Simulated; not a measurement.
Results of a calculation; reference values are marked as such.
The einsteinium ion Es39+, configuration [Kr] 4d10 4f14.

Code: a radial shooting solver on a logarithmic mesh with Libxc functionals. Model: non-relativistic Kohn-Sham, TPSS, spin-polarised, spherical densities, point nucleus; meta-GGA in the generalised Kohn-Sham scheme; relativity is left out, which matters for an element this heavy.

Energy parts (eV):
part                       energy
total                  -810604.53
kinetic                 810499.35
electron-nucleus      -1839559.09
Hartree                 230388.64
exchange-correlation    -11933.43

Orbitals (lengths in bohr, moments of r in powers of bohr; <r^-3> diverges for s and p1/2):
orbital,occ.,eigenvalue (eV),<r^4>,<r^-3>,<r>
1s,2,-118381.8,2.436e-07,-,0.01526
2s,2,-21916.94,0.00003758,-,0.06368
2p,6,-21297.48,0.00002320,35410,0.05365
3s,2,-6596.932,0.001170,-,0.1573
3p,6,-6290.402,0.001006,8187,0.1489
3d,10,-5721.344,0.0006296,1504,0.1285
4s,2,-2617.618,0.01996,-,0.3265
4p,6,-2471.263,0.01996,2274,0.3239
4d,10,-2199.196,0.01925,391.5,0.3156
4f,14,-1822.808,0.01600,107.4,0.2935

The highest occupied level is 4f at -1822.8 eV. Summed over all electrons, <r^2> = 3.904 bohr^2, which gives a Langevin (diamagnetic) susceptibility term of -3.09 x 10^-6 cm^3/mol. The electron density at the nucleus is 7.012e+05 e/bohr^3. The density falls to 0.001 e/bohr^3 at r = 0.98 bohr.

The calculation behind this took 0.18 s of wall time on one thread (processor not recorded).
